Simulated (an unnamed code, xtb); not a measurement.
## C3H8O3Si: which of two isomers lies lower

We compare a, `O[Si](O)(O)C1CC1`, a singlet, with b, `O[SiH]1OCCCO1`, a singlet. Both are isolated molecules in the gas phase, relaxed with PBE0-D3(BJ)/def2-SVP; the shapes shown needn't be the lowest conformers.

a (Å):

```
atom    x (Å)    y (Å)    z (Å)
   C  -1.2314  -0.3925  -0.5568
   C  -2.6813  -0.7815  -0.3851
   C  -1.6181  -1.6837   0.1375
   O  -0.8507   2.5151  -0.1590
   O   1.1327   0.9462   0.4788
   O  -1.2446   0.8486   1.9135
  Si  -0.5302   0.9987   0.4252
   H  -0.0893   2.9617  -0.5402
   H   1.5191   0.0821   0.6466
   H  -1.2231   1.6356   2.4655
   H  -0.8312  -0.5070  -1.5707
   H  -3.2295  -1.0872  -1.2802
   H  -3.2751  -0.2218   0.3426
   H  -1.4910  -1.7396   1.2223
   H  -1.4229  -2.6197  -0.3930
```

b (Å):

```xyz
15

C    -0.2387    0.0863    0.1058
C    -0.6998    1.4410   -0.4104
C    -0.9099    1.4408   -1.9171
O     2.8178    0.1745   -2.4259
O     0.9610   -0.3353   -0.5031
O     0.2593    1.0806   -2.6177
Si    1.2402   -0.1678   -2.1313
H     3.1735    0.9677   -2.0141
H     0.9672   -1.4152   -2.8758
H    -0.0672    0.1287    1.1936
H    -1.0344   -0.6666   -0.0618
H     0.0540    2.2037   -0.1498
H    -1.6389    1.7260    0.0920
H    -1.2138    2.4424   -2.2619
H    -1.7365    0.7501   -2.1777
```

Quicker runs give these differences E(b) − E(a): GFN2-xTB −26.3 kcal/mol; HF/STO-3G −37.2 kcal/mol (at GFN2-xTB geometries); r2SCAN-D4/def2-SVP +1.5 kcal/mol (at GFN2-xTB geometries).

Question: Estimate E(b) − E(a) at the level CCSD(T)/def2-SVP + ΔMP2/def2-TZVPP.

Answer: Calculated at CCSD(T)/def2-SVP + ΔMP2/def2-TZVPP: E(b) − E(a) = +8.2 kcal/mol, so structure a lies lower.

How the difference moves with the method:

```
                             level              geometry  E(b) − E(a) (kcal/mol)  departure from the last row (kcal/mol)  job, with rough time for the two
                          GFN2-xTB              GFN2-xTB                     −26.3                                   −34.6                      optimisation
                         HF/STO-3G              GFN2-xTB                     −37.2                                   −45.4              single point, 0.56 s
                r2SCAN-D4/def2-SVP              GFN2-xTB                      +1.5                                    −6.8               single point, 6.9 s
              PBE0-D3(BJ)/def2-SVP  PBE0-D3(BJ)/def2-SVP                      +3.3                                    −4.9                optimisation, 85 s
                       HF/def2-SVP  PBE0-D3(BJ)/def2-SVP                      +0.6                                    −7.7           part of the CCSD(T) run
                      MP2/def2-SVP  PBE0-D3(BJ)/def2-SVP                      +6.9                                    −1.4           part of the CCSD(T) run
                  CCSD(T)/def2-SVP  PBE0-D3(BJ)/def2-SVP                      +2.8                                    −5.4                      single point
CCSD(T)/def2-SVP + ΔMP2/def2-TZVPP  PBE0-D3(BJ)/def2-SVP                      +8.2                                                     single point, 2.1 min
```

As drawn, b has 2 C–O, 1 Si–H, 1 C–H in place of 1 C–Si, 1 C–C, 2 O–H. Structure a has a 3-membered ring, b a 6-membered ring.

GFN2-xTB, HF/STO-3G put the two in the other order. The largest departure from CCSD(T)/def2-SVP + ΔMP2/def2-TZVPP is that of HF/STO-3G, 45.4 kcal/mol. The last row adds to CCSD(T) the change of the MP2 difference between the two basis sets, here +5.4 kcal/mol, a large step that makes the value less sure.

With thermal terms from frequencies at re-optimised GFN2-xTB minima (ideal gas, soft modes damped towards free rotors, one conformer each, 298.15 K, 1 atm): the zero-point term adds +1.3 kcal/mol; ΔH is +8.3 and ΔG +11.0 kcal/mol.

The correlated steps freeze 11 core orbitals. Run with the unnamed code, xtb 6.7.1; the last row on 4 threads of Arm Neoverse N1 on a shared host.
